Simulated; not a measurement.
Reactions of `[NH2][AlH][CH]=O`.

Computed with an electronic-structure code on PBE0-D4/def2-TZVP structures; ΔE is electronic, products minus reactants. CCSD(T)/CBS is the MP2 limit (def2-TZVPP, def2-QZVPP) plus CCSD(T) − MP2 in def2-TZVPP, frozen cores. This one scheme is used for every species, atoms too. Functionals use def2-TZVPP. Open shells (•) are unrestricted, without spin–orbit coupling. Spin–orbit coupling would lower the free atoms: a little for Al, C, O. def2 core potentials past Kr. For Ge, Nb, Se outer-core shells are correlated without core-valence functions, so the limit isn't a true one: a few kJ/mol of doubt a bond, and 10 to 20 or more in all where bonds break to atoms. Scalar relativity is left out up to krypton. Each species was taken in one conformer, which may not be the lowest.

| reaction | CCSD(T)/CBS(def2) (kJ/mol) |
| --- | --- |
| `[NH2][AlH][CH]=O` + `BO` → `B[O][AlH][NH2]` + `C=O` | ? |
| `[NH2][AlH][CH]=O` + `O[SiH2][SiH3]` → `[NH2][AlH][O][SiH2][SiH3]` + `C=O` | -182 |
| `[NH2][AlH][CH]=O` + `C=N` → `C=[N][AlH][NH2]` + `C=O` | -83 |
| `[NH2][AlH][CH]=O` + H₂O → `O=[CH][AlH][OH]` + NH₃ | -40 |
| `[NH2][AlH][CH]=O` → `C1[NH][AlH][O]1` | ? |
| `[NH2][AlH][CH]=O` + H–F → `O=[CH][AlH][F]` + NH₃ | -87 |
| `[NH2][AlH][CH]=O` + `[CH3][GeH3]` → `[NH2][AlH][CH2][GeH3]` + `C=O` | -27 |
| `[NH2][AlH][CH]=O` + `[CH3][Nb]([OH])([F])=[S]` → `[CH3][AlH][CH]=O` + `[NH2][Nb]([OH])([F])=[S]` | 6 |
| `[NH2][AlH][CH]=O` + `CC=[Se]` → `[NH2][AlH][CH2]C=[Se]` + `C=O` | ? |
| `[NH2][AlH][CH]=O` → Al• + C• + 4 H• + N• + O• | 2841 |

Problem. Fill in the missing values. (Estimate.)

Solution. The program gave: `[NH2][AlH][CH]=O` + `BO` → `B[O][AlH][NH2]` + `C=O`: -153.5 kJ/mol; `[NH2][AlH][CH]=O` → `C1[NH][AlH][O]1`: -82.5 kJ/mol; `[NH2][AlH][CH]=O` + `CC=[Se]` → `[NH2][AlH][CH2]C=[Se]` + `C=O`: -37.6 kJ/mol.

Largest T1 diagnostic: 0.023, for `[NH2][Nb]([OH])([F])=[S]`.

Wall times of runs on species here (2 to 13 atoms): PBE0-D4/def2-TZVPP single point (21 runs), 0.15 to 8 s each; MP2/def2-QZVPP single point (15 runs), 7 to 76 s each; PBE0-D4/def2-TZVP relaxation (21 runs), 0.76 s to 2 min each; PBE0-D4/def2-TZVP vibrational analysis (19 runs), 0.8 s to 6.6 min each. They ran on 2 to 4 threads of various AMD EPYC, Arm Neoverse and Intel Xeon processors (where recorded). Some hosts were shared with other jobs. The program was a development build.
